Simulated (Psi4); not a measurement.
Conformational energy of SMILES [SiH2](C#C)[SiH2]Cl (C2H5ClSi2). Scanned: dihedral C2–Si3–Si4–Cl5; all other coordinates were relaxed at GFN2-xTB. GFN2-xTB can order the conformers of Si and Ge chains otherwise than DFT does. Points at φ and −φ are mirror images. Heavy atoms are numbered in the order of the SMILES C#C[SiH2][SiH2]Cl, hydrogens after them in the order of the atoms that carry them; the mirror image has the same energies with the sign of each dihedral reversed.

Computed with: PBE/def2-TZVP // GFN2-xTB (Psi4); PBE-D3(BJ)/def2-TZVP // GFN2-xTB (Psi4); PBE0/def2-TZVP // GFN2-xTB (Psi4); MP2/cc-pVTZ = DF-MP2 (frozen core)/cc-pVTZ // GFN2-xTB (Psi4).

Energies relative to the lowest point of each profile, in kJ/mol; the last columns give the difference from MP2:

| φ / ° | PBE/def2-TZVP | PBE-D3(BJ)/def2-TZVP | PBE0/def2-TZVP | MP2/cc-pVTZ | PBE/def2-TZVP − MP2/cc-pVTZ | PBE-D3(BJ)/def2-TZVP − MP2/cc-pVTZ | PBE0/def2-TZVP − MP2/cc-pVTZ |
|---|---|---|---|---|---|---|---|
| -165 | 0.70 | 0.69 | 0.70 | 0.73 | -0.04 | -0.04 | -0.04 |
| -150 | 2.45 | 2.43 | 2.44 | 2.60 | -0.15 | -0.17 | -0.16 |
| -135 | 4.20 | 4.17 | 4.18 | 4.46 | -0.26 | -0.29 | -0.28 |
| -120 | 5.05 | 5.00 | 5.02 | 5.27 | -0.21 | -0.27 | -0.25 |
| -105 | 4.54 | 4.46 | 4.51 | 4.58 | -0.04 | -0.12 | -0.06 |
| -90 | 3.13 | 3.02 | 3.13 | 2.88 | 0.25 | 0.14 | 0.25 |
| -75 | 1.77 | 1.56 | 1.79 | 1.20 | 0.57 | 0.37 | 0.59 |
| -60 | 1.32 | 1.01 | 1.37 | 0.56 | 0.76 | 0.45 | 0.81 |
| -45 | 2.18 | 1.73 | 2.24 | 1.31 | 0.87 | 0.43 | 0.93 |
| -30 | 3.94 | 3.37 | 4.00 | 3.09 | 0.84 | 0.28 | 0.91 |
| -15 | 5.65 | 4.99 | 5.71 | 4.86 | 0.79 | 0.13 | 0.85 |
| 0 | 6.38 | 5.70 | 6.44 | 5.64 | 0.74 | 0.06 | 0.80 |
| 15 | 5.65 | 4.99 | 5.71 | 4.86 | 0.79 | 0.13 | 0.85 |
| 30 | 3.94 | 3.37 | 4.00 | 3.09 | 0.84 | 0.28 | 0.91 |
| 45 | 2.18 | 1.73 | 2.24 | 1.31 | 0.87 | 0.43 | 0.93 |
| 60 | 1.32 | 1.01 | 1.37 | 0.56 | 0.76 | 0.45 | 0.81 |
| 75 | 1.77 | 1.56 | 1.79 | 1.20 | 0.57 | 0.37 | 0.59 |
| 90 | 3.13 | 3.02 | 3.13 | 2.88 | 0.25 | 0.14 | 0.25 |
| 105 | 4.54 | 4.46 | 4.51 | 4.58 | -0.04 | -0.12 | -0.06 |
| 120 | 5.05 | 5.00 | 5.02 | 5.27 | -0.21 | -0.27 | -0.25 |
| 135 | 4.20 | 4.17 | 4.18 | 4.46 | -0.26 | -0.29 | -0.28 |
| 150 | 2.45 | 2.43 | 2.44 | 2.60 | -0.15 | -0.17 | -0.16 |
| 165 | 0.70 | 0.69 | 0.70 | 0.73 | -0.04 | -0.04 | -0.04 |
| 180 | 0.00 | 0.00 | 0.00 | 0.00 | 0.00 | 0.00 | 0.00 |

PBE/def2-TZVP is furthest from MP2/cc-pVTZ at -45 (0.87 kJ/mol, above); its mean absolute difference over the points is 0.43 kJ/mol.

PBE-D3(BJ)/def2-TZVP is furthest from MP2/cc-pVTZ at -60 (0.45 kJ/mol, above); its mean absolute difference over the points is 0.23 kJ/mol.

PBE0/def2-TZVP is furthest from MP2/cc-pVTZ at -45 (0.93 kJ/mol, above); its mean absolute difference over the points is 0.46 kJ/mol.
